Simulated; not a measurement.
Reactions of FH4SbSi, SMILES `F[SiH2][SbH2]`.

Computed with an electronic-structure code on PBE0-D4/def2-TZVP structures; ΔE is electronic, products minus reactants. CBS: MP2 limit from def2 TZ/QZ plus the TZ coupled-cluster correction, frozen cores. This one scheme is used for every species. Functionals use def2-TZVPP. B3LYP here is the variant with VWN-RPA as its local correlation; programs differ in this. Elements past krypton have def2 core potentials. For Ga, Sb, Se outer-core shells are correlated without core-valence functions, which leaves a few kJ/mol of doubt a bond. Scalar relativity is left out up to krypton. Each species was taken in one conformer, which may not be the lowest.

| reaction | B3LYP-D4 (eV) | PBE0-D4 (eV) | PBE-D4 (eV) |
| --- | --- | --- | --- |
| `F[SiH2][SbH2]` + H₂O → `[OH][SbH2]` + `F[SiH3]` | 0.34 | 0.51 | 0.47 |
| `F[SiH2][SbH2]` + `CN(C)[SiH3]` → `CN([SiH3])[SiH2]F` + `[CH3][SbH2]` | -0.97 | -0.88 | -0.84 |
| `F[SiH2][SbH2]` + `C=C([SiH3])CC` → `CC[SiH2][SbH2]` + `C=C(F)[SiH3]` | 1.73 | 1.67 | 1.59 |
| `F[SiH2][SbH2]` + `CC(O)CO` → `OC[SiH2][SbH2]` + `CC(O)F` | 1.53 | 1.47 | 1.38 |
| `F[SiH2][SbH2]` + `[SiH3][Ga]([Cl])[Cl]` → `Cl[SiH2][SbH2]` + `[F][Ga]([SiH3])[Cl]` | 0.64 | 0.60 | 0.55 |
| `F[SiH2][SbH2]` + `N[SiH2]C=S` → `S=[CH][SbH2]` + `N[SiH2][SiH2]F` | 0.64 | 0.66 | 0.60 |
| `F[SiH2][SbH2]` + `C=N[SiH2]NC` → `C=N[SiH2][SbH2]` + `CN[SiH2]F` | -0.27 | -0.27 | -0.29 |
| `F[SiH2][SbH2]` + `COC[SeH]` → `F[SiH2][SeH]` + `CO[CH2][SbH2]` | -0.38 | -0.36 | -0.31 |
| `F[SiH2][SbH2]` + `CC#C[SiH2]Cl` → `F[SiH2]C#C[SiH2]Cl` + `[CH3][SbH2]` | 0.06 | 0.18 | 0.18 |
| `F[SiH2][SbH2]` + `CCCS` → `SC[SiH2][SbH2]` + `CCF` | 1.63 | 1.58 | 1.53 |

Q: Give the CCSD(T)/CBS values in the same order. (Estimate.)

A: Computed: 0.40, -1.05, 1.83, 1.65, 0.64, 0.67, -0.28, -0.46, -0.03, 1.71 eV.

Largest T1 diagnostic: 0.017, for `S=[CH][SbH2]`.

Wall-clock times of runs on species here (3 to 15 atoms): PBE-D4/def2-TZVPP single point (30 runs), 0.25 to 11 s each on 2 to 4 threads; PBE0-D4/def2-TZVP vibrational analysis (20 runs), 0.8 s to 4 min each on 2 to 4 threads, plus one NVIDIA H100 GPU for one of the runs. They ran on various AMD EPYC, Arm Neoverse and Intel Xeon processors (where recorded). Some hosts and some GPUs were shared, and the program was a development build.
